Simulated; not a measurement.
The same group exchange along the group F, Cl, Br.

Gas-phase electronic energies from the program, PBE0-D4/def2-TZVP geometries. CBS: MP2 limit from def2 TZ/QZ plus the TZ coupled-cluster correction, frozen cores. This one scheme is used for every species. Functionals use def2-TZVPP. For Br outer-core shells are correlated without core-valence functions, which leaves a few kJ/mol of doubt a bond. Scalar relativity is left out up to krypton. Each species was taken in one conformer, which may not be the lowest.

```tsv
reaction	r2SCAN-D4 (kJ/mol)	CCSD/CBS(def2) (kJ/mol)	CCSD(T)/CBS(def2) (kJ/mol)
`CCCCF` + `CCO` → `CCCC(C)O` + `CF`	4	2	0
`CCCCCl` + `CCO` → `CCCC(C)O` + `CCl`	-3	-4	-5
`CCCCBr` + `CCO` → `CCCC(C)O` + `CBr`	-5	-4	-5
```

Largest T1 diagnostic: 0.009, for `CF`.

Wall-clock times of runs on species here: PBE0-D4/def2-TZVP vibrational analysis (7 runs), 7.5 s to 3.5 min each. They ran on 2 to 4 threads of various AMD EPYC, Arm Neoverse and Intel Xeon processors (where recorded), plus one NVIDIA H100 GPU for one of the runs. Some shared hosts and GPUs; development build.
